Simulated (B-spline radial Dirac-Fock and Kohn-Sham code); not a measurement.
# Core and valence levels of Md⁺

System: mendelevium as Md⁺, configuration 1s2 2s2 2p6 3s2 3p6 3d10 4s2 4p6 4d10 4f14 5s2 5p6 5d10 5f14 6s2 6p6 (not the ground configuration); nuclear rms radius 5.8921 fm (A = 258).

The run's input, task.json:

```json
{"items": [{
  "Z": 101,
  "q": 1,
  "cfg": [[1, 0, 2], [2, 0, 2], [2, 1, 6], [3, 0, 2], [3, 1, 6], [3, 2, 10], [4, 0, 2], [4, 1, 6], [4, 2, 10], [4, 3, 14], [5, 0, 2], [5, 1, 6], [5, 2, 10], [5, 3, 14], [6, 0, 2], [6, 1, 6]],
  "A": 258,
  "rrms": 5.8921,
  "do": ["binding"]
}]}
```

Command: `python xray_run.py task.json out`

The computed values come from a radial B-spline solver: relaxed Dirac-Fock hole states (ΔSCF) with Breit and QED corrections and a finite nucleus. No correlation. Energies are counted from the vacuum level.

All terms are in eV, carry their sign (relaxation lowers the binding energy) and add up to the binding energy; ⟨r⟩ is the mean radius of the orbital in the initial state.

| subshell | −ε (Koopmans) | relaxation | Breit | self-energy | vacuum polarisation | binding energy | ⟨r⟩ (bohr) |
| --- | --- | --- | --- | --- | --- | --- | --- |
| 1s | 146671.7 | -118.00 | -668.92 | -505.14 | 146.18 | 145525.8 | 0.012 |
| 2s | 28623.9 | -72.20 | -87.50 | -88.51 | 25.16 | 28400.8 | 0.049 |
| 2p1/2 | 27673.9 | -78.79 | -145.19 | -12.43 | 4.21 | 27441.7 | 0.039 |
| 2p3/2 | 21509.7 | -70.56 | -71.06 | -8.30 | -0.69 | 21359.1 | 0.050 |
| 3s | 7526.1 | -43.42 | -18.11 | -20.83 | 6.00 | 7449.7 | 0.127 |
| 3p1/2 | 7090.2 | -45.31 | -30.31 | -3.53 | 1.12 | 7012.2 | 0.119 |
| 3p3/2 | 5622.9 | -40.71 | -13.89 | -2.33 | -0.21 | 5565.7 | 0.139 |
| 3d3/2 | 4951.7 | -44.83 | -12.95 | 1.15 | -0.24 | 4894.9 | 0.120 |
| 3d5/2 | 4673.9 | -43.40 | -8.63 | 0.47 | -0.22 | 4622.1 | 0.126 |
| 4s | 2064.8 | -23.07 | -4.46 | -5.77 | 1.67 | 2033.2 | 0.274 |
| 4p1/2 | 1861.0 | -23.37 | -7.55 | -0.90 | 0.31 | 1829.5 | 0.271 |
| 4p3/2 | 1456.4 | -20.89 | -2.97 | -0.58 | -0.07 | 1431.8 | 0.309 |
| 4d3/2 | 1136.6 | -21.40 | -2.40 | 0.33 | -0.07 | 1113.1 | 0.303 |
| 4d5/2 | 1064.8 | -20.71 | -1.32 | 0.16 | -0.07 | 1042.9 | 0.314 |
| 4f5/2 | 643.6 | -21.93 | -0.32 | 0.31 | -0.05 | 621.6 | 0.296 |
| 4f7/2 | 623.7 | -21.53 | 0.17 | 0.24 | -0.05 | 602.5 | 0.302 |
| 5s | 492.1 | -11.33 | -1.12 | -1.56 | 0.45 | 478.6 | 0.561 |
| 5p1/2 | 405.7 | -10.96 | -1.82 | -0.22 | 0.08 | 392.8 | 0.578 |
| 5p3/2 | 301.2 | -9.24 | -0.61 | -0.14 | -0.02 | 291.2 | 0.657 |
| 5d3/2 | 173.1 | -8.19 | -0.38 | 0.08 | -0.02 | 164.6 | 0.720 |
| 5d5/2 | 157.1 | -7.60 | -0.14 | 0.04 | -0.02 | 149.4 | 0.748 |
| 5f5/2 | 14.70 | -4.51 | 0.05 | 0.04 | -0.01 | 10.28 | 1.084 |
| 5f7/2 | 12.24 | -4.06 | 0.10 | 0.03 | -0.01 | 8.31 | 1.146 |
| 6s | 74.40 | -2.65 | -0.22 | -0.31 | 0.09 | 71.31 | 1.265 |
| 6p1/2 | 46.80 | -2.19 | -0.29 | -0.04 | 0.01 | 44.30 | 1.403 |
| 6p3/2 | 30.13 | -1.27 | -0.07 | -0.01 | 0.00 | 28.77 | 1.711 |

For the deepest level, K (1s), the Breit terms make up -0.460 % of the binding energy, QED -0.247 % and orbital relaxation -0.081 %.

Spin-orbit splittings: 2p 6082.7 eV, 3p 1446.5 eV, 3d 272.8 eV, 4p 397.6 eV, 4d 70.23 eV, 4f 19.08 eV, 5p 101.6 eV, 5d 15.24 eV.
